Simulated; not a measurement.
Problem. The mean radii <r> (bohr) of the occupied orbitals of an atom or ion are listed with their occupations. Calculated with a radial shooting solver on a logarithmic mesh with Libxc functionals: scalar-relativistic Kohn-Sham, PBE, spin-polarised, spherical densities, point nucleus.

orbital  occ.       <r>
1s up       1  0.009155
1s down     1  0.009152
2s up       1   0.03788
2s down     1   0.03791
2p up       2   0.03878

Name the element and its charge. Open shells, if any, are filled with parallel spins first.

Solution. Z = 115, moscovium, charge +109: Mc109+ in [He] 2s2 2p2. The 1s radius gives Z: for a bare nucleus <r> = (2 gamma + 1)/(2Z) with gamma = sqrt(1 - (Z/c)^2), 0.009077 bohr for Z = 115, and screening makes it slightly larger (0.009155 here). The occupations add up to 6, and the charge is Z minus that.

The calculation behind this took 0.11 s (wall time) on one thread (processor not recorded).
